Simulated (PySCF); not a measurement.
An unknown gives this computed stick spectrum. Method: TDDFT CAM-B3LYP/def2-SVPD, vertical, gas phase, core orbitals frozen in the response in PySCF. Geometries: GFN2-xTB, one conformer each.

| state | E (eV) | λ (nm) | f |
| --- | --- | --- | --- |
| S1 | 5.61 | 221.0 | 0.0025 |
| S2 | 6.61 | 187.7 | 0.015 |
| S3 | 6.76 | 183.5 | 0.0042 |
| S4 | 6.93 | 179.0 | 0.0069 |
| S5 | 7.12 | 174.1 | 0.030 |
| S6 | 7.14 | 173.7 | 0.040 |
| S7 | 7.41 | 167.2 | 0.021 |
| S8 | 7.49 | 165.4 | 0.024 |

Triplets computed (Tamm–Dancoff): 5.32, 6.20, 6.28 eV.

**Question.** Which structure fits? All have the formula C2H11NSi2.
A. `N[SiH2]CC[SiH3]`
B. `CN[SiH2][SiH2]C`
C. `C[SiH](C)[SiH2]N`
D. `CN[SiH2]C[SiH3]`

**Answer.** B. Its S1, at 5.61 eV, is the lowest among the candidates; the nearest of the others has S1 at 5.89 eV. S1 is HOMO→LUMO (88%). Löwdin shares by element: HOMO nitrogen 56%, silicon 11% or more, carbon 11% or more, hydrogen 7% or more (atoms not listed hold the other 16%); LUMO silicon 38%, hydrogen 9% or more, carbon 9% or more (atoms not listed hold the other 44%). At the same level the other candidates give, for their lowest levels:
- `N[SiH2]CC[SiH3]`: 6.37 eV (f 0.017); 7.24 eV (f 0.006); 7.66 eV (f 0.017); 7.87 eV (f 0.017); 7.90 eV (f 0.017); T1 6.02 eV; HOMO -8.75, LUMO 1.06 eV
- `C[SiH](C)[SiH2]N`: 5.89 eV (f 0.007); 6.86 eV (f 0.021); 7.07 eV (f 0.060); 7.49 eV (f 0.014); 7.61 eV (f 0.030); T1 5.52 eV; HOMO -8.59, LUMO 0.68 eV
- `CN[SiH2]C[SiH3]`: 5.99 eV (f 0.002); 6.60 eV (f 0.012); 7.26 eV (f 0.008); 7.42 eV (f 0.027); 7.57 eV (f 0.034); T1 5.73 eV; HOMO -8.13, LUMO 1.11 eV

The values belong to the conformer `[CH3:1][NH:2][SiH2:3][SiH2:4][CH3:5]`: C1–N2–Si3–Si4 -179°, N2–Si3–Si4–C5 50°.

Run times: 4 timed runs behind this (TDDFT CAM-B3LYP/def2-SVPD; inputs of 16 atoms) took 35 to 72 s of wall time each, on one thread of Arm Neoverse V1 or Intel Xeon at 2.7 GHz (where recorded). Some hosts were shared with other jobs.
